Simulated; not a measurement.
Kinetic energies: the exact non-interacting value of the Kohn-Sham orbitals and orbital-free approximations, as 100 (|E| - |E exact|)/|E exact|, negative where the magnitude is too small. Species: Sb3+ [Kr] 4d10 5s2; Li+ [He]; Rn3+ [Hg] 6p3. Method: non-relativistic Kohn-Sham, exchange-only B88, spin-polarised, spherical densities, point nucleus; computed with a radial shooting solver on a logarithmic mesh with Libxc functionals. Every spin shell is full or empty, so the densities are truly spherical. Functionals are evaluated on that one density, not self-consistently.

| functional | Sb3+ | Li+ | Rn3+ |
|---|---|---|---|
| exact (hartree) | 6311.72 | 7.23173 | 21864.7 |
| Thomas-Fermi | -5.26 | -10.02 | -4.50 |
| TF + vW | +36.04 | +89.98 | +30.05 |
| TF + vW/9 | -0.67 | +1.09 | -0.66 |
| TF + vW/5 | +3.00 | +9.98 | +2.41 |
| LC94 | +0.07 | +0.71 | +0.04 |
| APBEK | +0.12 | +0.62 | +0.06 |
| Perdew 92 | -0.66 | +1.11 | -0.65 |
| Thakkar | -0.58 | +0.98 | -0.79 |
| LKT | +19.05 | +60.37 | +15.50 |
| PG1 | +14.97 | +52.81 | +12.07 |
| DePristo-Kress | -0.09 | +1.01 | -0.19 |
| Ernzerhof | -0.40 | +4.58 | -0.46 |

Run times: 3 timed runs behind this took 0.1 to 0.43 s of wall time each, on one thread (processor not recorded).
